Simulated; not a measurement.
`C[C](=S)[ZnH]` + `O[SiH2]O` → `O[SiH2][O][ZnH]` + `CC=S`  (ligand exchange at a Zn–C bond)

Calculated with an electronic-structure code (gas phase, PBE0-D4/def2-TZVP geometries, no zero-point term in ΔE). CCSD(T)/CBS adds triple-zeta CCSD(T) − MP2 to the extrapolated MP2 energy (def2 sets, frozen cores). DFT in def2-TZVPP. Scalar relativity is left out up to krypton. One conformer a species, not always the lowest.

`C[C](=S)[ZnH]`:

```xyz
8

C     0.210   -0.786   -0.944
C    -0.113    0.372   -0.081
S    -0.560    1.829   -0.667
Zn   -0.172    0.731    1.827
H     1.229   -1.129   -0.731
H    -0.443   -1.628   -0.687
H     0.114   -0.557   -2.009
H    -0.265    1.167    3.291
```

`O[SiH2]O`:

Z-matrix (Å, degrees):
```
Si
O 1 1.642
O 1 1.642 2 113.5
H 1 1.481 2 111.5 3 116.9
H 1 1.481 2 103.8 3 -121.2
H 2 0.958 1 117.7 3 -66.0
H 3 0.958 1 117.7 2 -66.0
```

`O[SiH2][O][ZnH]`:

Cartesian coordinates in Å:
```
O -1.095 0.668 -0.463
Si 0.563 0.682 -0.437
O 0.993 -0.609 0.422
Zn -0.098 -1.799 1.183
H -1.559 1.363 -0.932
H 1.043 1.943 0.194
H 1.087 0.610 -1.829
H -0.935 -2.858 1.862
```

`CC=S`:

```xyz
7

C    -0.208    0.122    0.629
C     0.203   -0.198   -0.759
S     1.347    0.549   -1.607
H    -0.086   -0.763    1.264
H    -1.277    0.365    0.651
H     0.366    0.951    1.040
H    -0.345   -1.026   -1.219
```

```json
{"level": "PBE-D4", "ΔE (kJ/mol)": "-66.3", "difference from CCSD(T)/CBS": "14.5"}
{"level": "revPBE-D4", "ΔE (kJ/mol)": "-67.6", "difference from CCSD(T)/CBS": "13.2"}
{"level": "BHLYP-D4", "ΔE (kJ/mol)": "-86.4", "difference from CCSD(T)/CBS": "-5.6"}
{"level": "CAM-B3LYP-D4", "ΔE (kJ/mol)": "-84.4", "difference from CCSD(T)/CBS": "-3.6"}
{"level": "ωB97M-V", "ΔE (kJ/mol)": "-77.0", "difference from CCSD(T)/CBS": "3.8"}
{"level": "PBE", "ΔE (kJ/mol)": "-66.9", "difference from CCSD(T)/CBS": "13.9"}
{"level": "PBE0", "ΔE (kJ/mol)": "-72.5", "difference from CCSD(T)/CBS": "8.3"}
{"level": "CAM-B3LYP", "ΔE (kJ/mol)": "-85.0", "difference from CCSD(T)/CBS": "-4.2"}
{"level": "CCSD(T)/def2-TZVPP", "ΔE (kJ/mol)": "-81.5", "difference from CCSD(T)/CBS": "-0.7"}
{"level": "SCS-MP2/def2-QZVPP", "ΔE (kJ/mol)": "-87.4", "difference from CCSD(T)/CBS": "-6.6"}
{"level": "CCSD(T)/CBS", "ΔE (kJ/mol)": "-80.8", "difference from CCSD(T)/CBS": "0"}
```

Largest T1 diagnostic among the species: 0.019.

At CCSD(T), def2-SVP lies −14.6 kJ/mol from the extrapolated value and def2-TZVPP −0.7 kJ/mol. Leaving LDA and LC-ωPBE aside and taking each functional with its dispersion term where it has one, the values spread over 20.2 kJ/mol, from BHLYP-D4 to PBE-D4. LDA lies +4.9 kJ/mol from PBE without D4. From BLYP to BHLYP (50 % exact exchange), in def2-TZVPP and without D4, ΔE moves by −10.3 kJ/mol.

CCSD(T)/CBS has its own doubt, a few kJ/mol, so smaller differences from it don't rank the levels.

Wall times of runs on species here (7 to 8 atoms): CCSD(T)/def2-SVP single point (2 runs), 0.6 s each; PBE-D4/def2-TZVPP single point (4 runs), 0.95 to 2.5 s each; BHLYP-D4/def2-TZVPP single point (4 runs), 1 to 3.2 s each; B97M-V/def2-TZVPP single point (4 runs), 3 to 9 s each; MP2/def2-QZVPP single point (2 runs), 4.9 to 7 s each; PBE0-D4/def2-TZVP vibrational analysis (4 runs), 27 s to 1.7 min each. They ran on 4 threads of Arm Neoverse V1 or Intel Xeon 6975P-C. The hosts were shared, and the program was a development build.
